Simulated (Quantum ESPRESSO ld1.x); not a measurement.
Species: K8+. Configuration: [He] 2s2 2p5.75 3s1.25 (fractional occupations, a model configuration). Calculated with ld1.x of Quantum ESPRESSO 7.5: non-relativistic Kohn-Sham, LDA (Slater exchange, Perdew-Zunger correlation), spin-unpolarised, spherical densities, point nucleus.

Unscreened Slater integrals over Kohn-Sham orbitals (hartree). Empty in this configuration: 3p.

integral      value
F0(3s,3s)   0.85252
F0(3s,2p)    1.1211
G1(3s,2p)   0.10649
F0(3s,2s)    1.1033
G0(3s,2s)  0.084470
F0(3s,1s)    1.2582
G0(3s,1s)  0.049802
F0(3s,3p)   0.84621
G1(3s,3p)   0.56396
F0(2p,2p)    2.6580
F2(2p,2p)    1.2448
F0(2p,2s)    2.4713
G1(2p,2s)    1.4434
F0(2p,1s)    3.6745
G1(2p,1s)   0.57849
F0(2p,3p)    1.1243
F2(2p,3p)   0.25264
G0(2p,3p)   0.10489
G2(2p,3p)   0.10988
F0(2s,2s)    2.3490
F0(2s,1s)    3.3047
G0(2s,1s)   0.28842
F0(2s,3p)    1.0998
G1(2s,3p)  0.081035
F0(1s,1s)    11.509
F0(1s,3p)    1.2746
G1(1s,3p)  0.097134
F0(3p,3p)   0.84105
F2(3p,3p)   0.42872

Derived for the open shells (J is the average intra-shell exchange parameter used in DFT+U). 2p: J = F2/5 = 0.2490 hartree.

Time and hardware: the calculation behind this took 0.54 s (wall time) on one thread of Intel Xeon at 2.6 GHz. The host was shared, so the time is rough.
